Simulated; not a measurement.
The gradient vanishes at this geometry of SbHF2.

```xyz
4

Sb    -0.6691     0.0000     0.0491
H     -0.2908     0.0000     1.8563
F     -0.2986     0.0000    -1.9448
F      1.2586     0.0000     0.0393
```
Charge 0, spin multiplicity 1.

Problem. Is this stationary point a minimum or a saddle point for PBE/def2-TZVP with def2 ECPs, restricted as run? Give the evidence from the Hessian.

Solution. First-order saddle, 862i cm⁻¹. Harmonic wavenumbers (cm⁻¹): 862i, 264, 456, 581, 753, 1547. The lowest imaginary mode moves mainly H2. Stepping along it and relaxing lowers the energy by 51.5 kcal/mol: the bonds are kept, in a shape that is pyramidal, angles summing to 282° (that point against this one: H–Sb 1.75 against 1.85 Å; F–Sb 1.93 against 1.93/2.03 Å; H–Sb–F angles differing by up to 65°), and the point group is then Cs (minimum).
